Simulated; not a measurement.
Cost and result up the ladder for Cr tetrapyrazinoporphyrazine (C24H8CrN16) (49 atoms). The state is a quintet with charge 0. Geometry: r2SCAN-D4/def2-SVP.

| atom | x (Å) | y (Å) | z (Å) |
| --- | --- | --- | --- |
| C1 | 4.522 | 1.155 | 4.445 |
| C2 | 5.306 | 0.286 | 3.648 |
| N3 | 4.855 | -0.288 | 2.532 |
| C4 | 3.595 | 0.038 | 2.241 |
| C5 | 2.815 | 0.906 | 3.034 |
| N6 | 3.263 | 1.480 | 4.151 |
| C7 | 1.507 | 1.009 | 2.390 |
| N8 | 0.512 | 1.739 | 2.854 |
| C9 | -0.671 | 1.835 | 2.277 |
| N10 | -1.097 | 1.224 | 1.114 |
| C11 | -2.403 | 1.584 | 0.847 |
| N12 | -3.153 | 1.208 | -0.171 |
| C13 | -2.753 | 0.392 | -1.126 |
| N14 | -1.521 | -0.218 | -1.258 |
| C15 | -1.504 | -1.000 | -2.396 |
| N16 | -0.511 | -1.737 | -2.856 |
| C17 | 0.669 | -1.838 | -2.275 |
| N18 | 1.098 | -1.222 | -1.116 |
| C19 | 2.402 | -1.587 | -0.845 |
| N20 | 3.155 | -1.204 | 0.168 |
| C21 | 2.757 | -0.382 | 1.120 |
| N22 | 1.523 | 0.224 | 1.253 |
| C23 | 2.847 | -2.500 | -1.895 |
| N24 | 4.022 | -3.110 | -2.052 |
| C25 | 4.076 | -3.883 | -3.138 |
| C26 | 2.992 | -4.038 | -4.035 |
| N27 | 1.817 | -3.428 | -3.874 |
| C28 | 1.765 | -2.657 | -2.788 |
| C29 | -2.808 | -0.889 | -3.045 |
| N30 | -3.254 | -1.459 | -4.165 |
| C31 | -4.511 | -1.127 | -4.463 |
| C32 | -5.293 | -0.255 | -3.669 |
| N33 | -4.844 | 0.314 | -2.549 |
| C34 | -3.588 | -0.020 | -2.253 |
| C35 | -2.853 | 2.486 | 1.905 |
| N36 | -4.032 | 3.086 | 2.068 |
| C37 | -4.091 | 3.848 | 3.161 |
| C38 | -3.007 | 4.002 | 4.059 |
| N39 | -1.828 | 3.402 | 3.892 |
| C40 | -1.772 | 2.642 | 2.798 |
| H41 | 4.953 | 1.594 | 5.353 |
| H42 | 6.337 | 0.059 | 3.945 |
| H43 | 5.017 | -4.415 | -3.327 |
| H44 | 3.102 | -4.689 | -4.911 |
| H45 | -4.940 | -1.561 | -5.374 |
| H46 | -6.321 | -0.021 | -3.971 |
| H47 | -5.034 | 4.373 | 3.356 |
| H48 | -3.122 | 4.642 | 4.942 |
| Cr49 | 0.001 | 0.003 | -0.002 |

The program on 2 threads of AMD EPYC 7R13 on a shared host and a share (18 GiB) of an NVIDIA H100 80GB HBM3. Times are rough, and most runs start from the orbitals of an earlier one. PBE0-D4/def2-SVP serves as the yardstick here, not as an exact answer. Differences are given only for rows in sets of like size (and for xTB, whose basis is part of the method), since another set adds its own error. Binding counts from free atoms at the same level (C triplet, N quartet, H doublet, Cr septet; other spins of the atoms weren't run), without zero-point energy or a counterpoise term.

Single mean-field runs in def2-SVP, def2-mTZVP are fitted with def2-universal-jkfit.

Run but left out: HF/STO-3G, HF/def2-SVP, B2PLYP/def2-SVP, PBE-QIDH/def2-SVP (⟨S²⟩ 6.20 to 11.15, where a pure state has 6.00).

```tsv
level	functions	wall time	binding energy per atom (eV)	difference from PBE0-D4/def2-SVP (eV)
PBE-D4/def2-SVP	631	11 s	6.06	0.26
PBE0-D4/def2-SVP	631	13 s	5.80	0.00
r2SCAN-D4/def2-SVP (with forces)	631	13 s	5.69	-0.11
r2SCAN-D4/def2-mTZVP	817	17 s	5.52	–
```
